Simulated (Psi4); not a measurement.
The Psi4 input:
```
memory 2 GB

molecule mol {
1 1
  Si   -0.000000   -0.000000   -1.529068
  Br    0.000000    0.000000    0.611627
}

set basis pcseg-1
set reference rks

energy('m06-2x')
print_variables()
```

**Question.** What does this run give for the total energy, nuclear repulsion energy, number of basis functions?

**Answer.** 
| Property | Value |
|---|---|
| total energy | -2863.0590 Eh |
| nuclear repulsion energy | 121.1274 Eh |
| number of basis functions | 45 |
